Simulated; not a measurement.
Program: an electronic-structure code. Geometries: PBE0-D4/def2-TZVP. ΔE: electronic, gas phase. CBS: MP2 limit from def2 TZ/QZ plus the TZ coupled-cluster correction, frozen cores. This one scheme is used for every species, atoms too. Functionals use def2-TZVPP. B3LYP here is the variant with VWN-RPA as its local correlation; programs differ in this. No spin–orbit coupling; open shells (•) take unrestricted orbitals. Spin–orbit coupling would lower the free atoms: a little for B, C, O, S. Each species was taken in one conformer, which may not be the lowest.

Reaction (atomization): `CSBO` → B• + C• + 5 H• + O• + S•

CCSD(T)/CBS gives +3403.0 kJ/mol.

Problem. Another level gave +3359.2 kJ/mol. Which?
A. B3LYP-D4/def2-TZVPP
B. SCS-MP2/def2-TZVPP
C. BLYP/def2-TZVPP
D. LC-ωPBE/def2-TZVPP

Solution. B. SCS-MP2/def2-TZVPP 3359.2, BLYP 3369.4, LC-ωPBE 3392.6, B3LYP-D4 3407.6 kJ/mol.

Largest T1 diagnostic among the species: 0.014.

From r2SCAN to r2SCAN0 (25 % exact exchange), in def2-TZVPP and without D4, ΔE moves by −53.1 kJ/mol: exact exchange takes away binding that semilocal exchange gives to molecules. At CCSD(T), def2-SVP lies −172.7 kJ/mol from the extrapolated value and def2-TZVPP −84.8 kJ/mol: correlation converges slowly with the basis, and small sets miss more of it in the bonded molecule than in its fragments. Leaving LDA and LC-ωPBE aside and taking each functional with its dispersion term where it has one, the values, not all of them listed here, spread over 168.1 kJ/mol, from BHLYP-D4 to PBE-D4. LDA lies +436.8 kJ/mol from PBE without D4, its usual overbinding.

For atomizations the MP2-based limit and the directly extrapolated one differ by several kJ/mol either way, and by 10 to 25 for some Ge, Se and Sn compounds, so smaller differences from it don't rank the levels.

Wall times of runs on species here (9 atoms): CCSD(T)/def2-SVP single point, 2.2 s; PBE-D4/def2-TZVPP single point, 2.3 s; PBE0-D4/def2-TZVPP single point, 2.4 s; B3LYP-D4/def2-TZVPP single point, 3.4 s; CCSD(T)/def2-TZVPP single point, 57 s; PBE0-D4/def2-TZVP vibrational analysis, 1.7 min. They ran on 2 threads of Arm Neoverse V2. The hosts were shared, so the times are rough. The program was a development build.
